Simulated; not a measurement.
Task: Name a neutral molecule of Al, C, F, Si and H with LUMO energy (B3LYP/def2-TZVPP) between -2.05 and -1.75 eV and LUMO energy (ωB97M-V/def2-TZVPP) between -0.40 and -0.10 eV (PBE0-D4/def2-TZVP geometry).

Result: `F[CH]([AlH2])[SiH2][SiH3]` (-1.96 eV, -0.16 eV); `F[CH]([AlH2])[SiH3]` (-1.93 eV, -0.11 eV); `F[SiH2][CH2][AlH2]` (-1.94 eV, -0.13 eV). Other molecules can fit too; these were computed, each in one conformer that needn't be the lowest.

B3LYP here is the variant with VWN-RPA as its local correlation; programs differ in this.

Wall times of runs on species here: PBE0-D4/def2-TZVP vibrational analysis (2 runs), 2.9 to 3 min each. They ran on 2 threads of Arm Neoverse V1. Shared hosts; development build.
